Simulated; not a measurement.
Molecule: C$_{2}$H$_{9}$P$_{2}$Si (charge -1, singlet). It need not be the lowest isomer of its formula. Whether it binds its extra electron was not tested at this geometry. 
Geometry from a B3LYP-D3(BJ)/def2-TZVP optimisation:
```
Si
C 1 1.9053
H 2 1.0925 1 110.68
H 2 1.0933 3 107.76 1 120.05
H 2 1.0935 3 108.32 4 117.30
C 1 1.9104 2 105.65 3 -172.25
H 6 1.0929 1 110.25 2 176.66
H 6 1.0931 7 107.52 1 -119.03
H 6 1.0952 7 108.35 8 -117.57
P 1 2.1657 2 110.54 3 59.27
H 10 1.4311 1 92.33 2 175.96
P 1 2.3453 2 101.14 3 -69.85
H 12 1.4195 1 96.05 2 84.21
H 12 1.4215 13 93.00 1 -95.37
```
Charge -1, spin multiplicity 1.

Basis-set convergence of Hartree-Fock and MP2 correlation energies (hartree) with the program. Correlated levels leave the core frozen unless marked. Spin-orbit coupling is left out. Non-relativistic. This anion needs diffuse functions, which these sets lack.

```csv
basis,functions,E(HF),"E(corr, MP2)"
cc-pV(D+d)Z,142,-1051.43142,-0.64871
cc-pV(T+d)Z,303,-1051.49911,-0.81199
cc-pV(Q+d)Z,572,___,___
```

Task: Complete the blanks.

Result: 
- cc-pV(Q+d)Z, E(HF): -1051.51676
- cc-pV(Q+d)Z, E(corr, MP2): -0.86956
